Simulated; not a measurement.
Values are calculated unless marked as measured or tabulated.
Species: the gadolinium ion Gd3+. Configuration: [Kr] 4d10 4f7 5s2 5p4 5f2 (not the ground configuration). Code: a radial shooting solver on a logarithmic mesh with Libxc functionals. Model: Dirac Kohn-Sham, PBEsol, spin-unpolarised, spherical densities, point nucleus; open shells fill j = l - 1/2 first.

Normalised radial functions P(r) = r R(r) (large component), r in bohr:

```
   r/bohr * 5p1/2, o 5f7/2 (the largest magnitude, 0.985, reaches the edge; | marks zero, & curves that meet)
 0.001066                             &
 0.001456                             &
 0.001973                             &
 0.002674                             &
 0.003653                             &
 0.004951                             o*
  0.00671                             o*
 0.009167                             o *
  0.01242                             o *
  0.01684                             o  *
  0.02282                             o    *
  0.03117                             o     *
  0.04225                             o      *
  0.05726                             o     *
  0.07823                             o *
    0.106                          *  |o
   0.1437                    *        |o
   0.1963                    *        | o
    0.266                             *   o
   0.3605                             |    o     *
   0.4926                             |     o      *
   0.6675                             |*   o
   0.9047           *                 |  o
    1.236  *                         o|
    1.675       *              o      |
     2.27                 o*          |
    3.101              o           *  |
    4.203               o             *
    5.697                     o       *
    7.782                          o  *
    10.55                             &
```

5p1/2: eigenvalue -67.557 eV, 3 radial nodes at r = 0.0900, 0.268, 0.675 bohr, <r> = 1.42 bohr, 90 % of the charge inside 2.04 bohr. 5f7/2 (empty): eigenvalue -13.254 eV, 1 radial node at r = 1.13 bohr, <r> = 3.78 bohr, 90 % of the charge inside 5.57 bohr.

The run behind this took 0.25 s on one thread (processor not recorded).
